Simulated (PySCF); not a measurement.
Al2(mu-H)2(H)4 (Al2H6), SMILES [AlH3].[AlH3] (of the two monomers; the molecule is their bridged dimer), neutral, multiplicity 1. Atoms are numbered in the order given.

```xyz
8

Al     0.0000     0.0000     1.3033
Al     0.0000     0.0000    -1.3033
H      1.1447     0.0000     0.0000
H      0.0000    -1.4110     1.9938
H      0.0000     1.4110     1.9938
H     -1.1447     0.0000     0.0000
H      0.0000    -1.4110    -1.9938
H      0.0000     1.4110    -1.9938
```

The structure is a stationary point at B3LYP-D3(BJ)/def2-TZVP. The isomer is the one that the SMILES or the coordinates give; other isomers of the formula were not compared.

Vertical ionisation energy (IE) and electron affinity (EA) in eV. Rows of orbital energies are one-electron estimates. Where ΔSCF, EOM or ADC give a negative EA the extra electron is unbound and the value depends on the basis.

```
level                                            IE    EA
---------------------------------------------  ----  ----
−ε(HOMO), −ε(LUMO), r2SCAN/def2-TZVPD (PySCF)  7.67  1.53
ADC(2)/aug-cc-pVDZ (PySCF)                      ___   ___
```

### Question
Fill in the missing entries. (An estimate is asked for; the answer gives what the named calculation found.)

### Answer

- ADC(2)/aug-cc-pVDZ (PySCF), IE: 11.26
- ADC(2)/aug-cc-pVDZ (PySCF), EA: -0.63

### Question
Beyond the first one, list the lowest photoelectron lines from ADC(2)/aug-cc-pVDZ (PySCF) with their pole strengths (two spins summed). (An estimate is asked for; the answer gives what the named calculation found.)

### Answer
11.71 eV (1.86), 11.93 eV (1.86), 12.41 eV (1.85), 13.91 eV (1.85), 17.64 eV (1.80).
